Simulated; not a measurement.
Isolated molecules relaxed with PBE0-D4/def2-TZVP; ΔE leaves out vibrations. CBS: MP2 limit from def2 TZ/QZ plus the TZ coupled-cluster correction, frozen cores. For Ge outer-core shells are correlated without core-valence functions, which leaves a few kJ/mol of doubt a bond. Scalar relativity is left out up to krypton. Each species was taken in one conformer, which may not be the lowest. Close contacts that the SMILES don't draw, and that count in the energies: F···Al 2.06 Å in `[CH3][AlH][SiH2]CF`.

`[CH3][AlH][SiH2]CF` + `[CH3][GeH2][F]` → `[CH3][AlH][SiH3]` + `[CH3][GeH]([F])[CH2]F`  (redistribution)

`[CH3][AlH][SiH2]CF`:

Cartesian coordinates in Å:
```
C -0.888 0.383 2.118
Al -0.044 1.028 0.478
Si 1.521 -0.416 -0.759
C -0.100 -0.724 -1.758
F -1.094 0.098 -1.033
H -1.907 0.769 2.220
H -0.934 -0.708 2.169
H -0.328 0.725 2.995
H -0.119 2.558 0.046
H 2.547 0.088 -1.716
H 1.993 -1.738 -0.258
H -0.129 -0.335 -2.775
H -0.519 -1.728 -1.728
```

`[CH3][GeH2][F]`:

```xyz
8

C    -0.318    0.850    0.518
Ge    0.216   -0.692   -0.526
F     1.246   -1.655    0.507
H    -0.965    1.500   -0.074
H     0.563    1.414    0.824
H    -0.861    0.527    1.407
H     1.077   -0.335   -1.749
H    -0.958   -1.609   -0.907
```

`[CH3][AlH][SiH3]`:

Z-matrix (Å, degrees):
```
C
Al 1 1.953
H 1 1.092 2 113.7
H 1 1.096 2 110.5 3 -121.7
H 1 1.096 2 110.2 3 121.3
Si 2 2.461 1 120.6 3 -1.5
H 2 1.593 1 118.9 3 178.7
H 6 1.490 2 114.1 1 179.6
H 6 1.494 2 110.9 1 58.4
H 6 1.494 2 110.7 1 -59.3
```

`[CH3][GeH]([F])[CH2]F`:

Z-matrix (Å, degrees):
```
C
Ge 1 1.933
H 1 1.090 2 110.0
H 1 1.091 2 110.3 3 120.3
H 1 1.090 2 109.3 3 -120.1
F 2 1.749 1 106.8 3 55.5
C 2 1.969 1 112.6 3 171.2
H 2 1.541 1 115.0 3 -60.7
F 7 1.387 2 110.3 1 -31.5
H 7 1.094 2 110.1 1 -151.3
H 7 1.095 2 110.9 1 88.4
```

| species | CCSD(T)/CBS(def2) energy (Eh) |
| --- | --- |
| `[CH3][AlH][SiH2]CF` | -711.79284 |
| `[CH3][GeH2][F]` | -2217.00316 |
| `[CH3][AlH][SiH3]` | -573.34067 |
| `[CH3][GeH]([F])[CH2]F` | -2355.44598 |

**Question.** Work out ΔE.

**Answer.** ΔE = (-573.34067) + (-2355.44598) − (-711.79284) − (-2217.00316) = 0.00935 Eh = +0.25 eV.

Largest T1 diagnostic among the species: 0.012.

The D4 term adds +0.04 eV with B3LYP and +0.02 eV with PBE0; it sums over pairs of atoms, weighted by their polarisabilities, and B3LYP, whose exchange is more repulsive, gets the larger term. In def2-TZVPP, CCSD(T) changes the Hartree–Fock value by +0.11 eV (the triples alone add +0.03 eV) and MP2 changes it by +0.12 eV.

B3LYP here is the variant with VWN-RPA as its local correlation; programs differ in this.

Wall times of runs on species here (8 to 13 atoms): PBE0-D4/def2-TZVPP single point (4 runs), 2.1 to 4.2 s each; PBE0-D4/def2-TZVP relaxation (4 runs), 12 to 56 s each; PBE0-D4/def2-TZVP vibrational analysis (3 runs), 66 s to 3.6 min each; CCSD(T)/def2-TZVPP single point (4 runs), 51 s to 6.8 min each. They ran on 2 to 4 threads of Arm Neoverse V1 (where recorded). Some hosts were shared, and the program was a development build.
